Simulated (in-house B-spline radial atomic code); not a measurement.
Removal energies of one electron outside the [Xe] 4f14 5d10 core along the 79-electron series, with the parts due to correlation (partial-wave tail included) and to Breit and QED terms, both contained in the total; recoil is left out. Computed with an all-electron radial atomic-structure program (B-spline basis): frozen-core Dirac-Hartree-Fock with a screened correlation potential.

| ion | Z | removal energy of 6s1/2 (eV) | correlation part of 6s1/2 (eV) | Breit and QED part of 6s1/2 (eV) | removal energy of 6p1/2 (eV) | correlation part of 6p1/2 (eV) | Breit and QED part of 6p1/2 (eV) |
| --- | --- | --- | --- | --- | --- | --- | --- |
| Ac10+ | 89 | 162.4 | 2.5323 | -0.26893 | 143.27 | 2.3134 | -0.20903 |
| Th11+ | 90 | 183.87 | 2.5972 | -0.30396 | 163.38 | 2.3986 | -0.24012 |
| Pa12+ | 91 | 206.39 | 2.6596 | -0.34158 | 184.54 | 2.4808 | -0.27364 |
| U13+ | 92 | 229.94 | 2.7198 | -0.38145 | 206.73 | 2.5603 | -0.30968 |
| Np14+ | 93 | 254.54 | 2.778 | -0.42424 | 229.96 | 2.6373 | -0.34834 |
| Pu15+ | 94 | 280.16 | 2.8342 | -0.46935 | 254.22 | 2.712 | -0.38975 |
| Am16+ | 95 | 306.83 | 2.8885 | -0.51744 | 279.5 | 2.7847 | -0.43402 |
| Cm17+ | 96 | 334.55 | 2.9413 | -0.56861 | 305.83 | 2.8556 | -0.48134 |
| Bk18+ | 97 | 363.31 | 2.9924 | -0.62262 | 333.19 | 2.9247 | -0.53179 |
| Cf19+ | 98 | 393.12 | 3.042 | -0.67963 | 361.59 | 2.9923 | -0.58552 |
| Es20+ | 99 | 423.99 | 3.0901 | -0.7399 | 391.05 | 3.0583 | -0.64271 |

Run times: 11 timed runs behind this took 3.7 to 11 min of wall time each (median 6.6 min), on one thread (processor not recorded).
